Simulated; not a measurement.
Computed order of ionisation of moscovium. At each step one electron was removed from each of the four highest sub-shells of the ion before, moves of one valence electron (up to charge 6) and the configuration listed by NIST were tried, and the lowest configuration was kept. Code: a radial shooting solver on a logarithmic mesh with Libxc functionals. Model: non-relativistic Kohn-Sham, PBE, spin-polarised, spherical densities, point nucleus. Open shells are filled with parallel spins first.

species  lowest configuration found  margin to the next tried (eV)  IE (eV)
Mc           [Rn] 5f14 6d10 7s2 7p3                          5.709    8.128
Mc+          [Rn] 5f14 6d10 7s2 7p2                          4.359   14.598
Mc2+         [Rn] 5f14 6d10 7s2 7p1                          5.233   21.494
Mc3+             [Rn] 5f14 6d10 7s2                          6.323   36.332
Mc4+             [Rn] 5f14 6d10 7s1                          7.671   45.869
Mc5+                 [Rn] 5f14 6d10                         24.651   82.008
Mc6+                  [Rn] 5f14 6d9                         27.850   97.210
Mc7+                  [Rn] 5f14 6d8                         49.893   112.84
Mc8+                  [Rn] 5f14 6d7                         50.785   128.84
Mc9+                  [Rn] 5f14 6d6                         51.693   145.16
Mc10+                 [Rn] 5f14 6d5                         52.613   166.66
Mc11+                 [Rn] 5f14 6d4                         48.635   184.17
Mc12+                 [Rn] 5f14 6d3                         50.221   201.98
Mc13+                 [Rn] 5f14 6d2                         51.901   220.04

Relativity is left out here, which matters for elements this heavy. Open shells are spherical and high-spin; term and fine-structure splittings are not resolved.

Cost: 15 timed runs behind this needed 0.24 to 2.9 s of wall time each (median 0.25 s), on one thread (processor not recorded).
